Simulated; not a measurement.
Task: Species: Lv I. Configuration: [Rn] 5f14 6d10 7s2 7p4 (a chosen configuration; the ground configuration is not known). All-electron calculation, Dirac Kohn-Sham, BLYP, spin-unpolarised, spherical densities, point nucleus; open shells fill j = l - 1/2 first. Program: a radial shooting solver on a logarithmic mesh with Libxc functionals.

Spin-orbit splittings of the eigenvalues, e(l+1/2) - e(l-1/2), with zeta = 2 splitting/(2l+1) and mean radii in bohr:

shell  occ.  splitting (eV)  zeta (eV)  <r> j=l-1/2  <r> j=l+1/2
2p        6           13450       8969      0.02852      0.04282
3p        6            3279       2186      0.09169       0.1172
3d       10           526.0      210.4      0.09966       0.1064
4p        6               ?          ?       0.2092       0.2553
4d       10           144.3      57.73       0.2463       0.2580
4f       14           42.96      12.27       0.2369       0.2424
5p        6           278.1      185.4       0.4263       0.5148
5d       10           37.75      15.10       0.5399       0.5649
5f       14           8.513      2.432       0.6351       0.6500
6p        6           63.49      42.33       0.8889        1.109
6d       10           5.526      2.210        1.366        1.462
7p        4           6.130      4.087        2.373        3.492

Estimate the 4p splitting.

Result: 945.6 eV (zeta = 630.4 eV).

Cost: the run behind this took 0.41 s of wall time on one thread (processor not recorded).
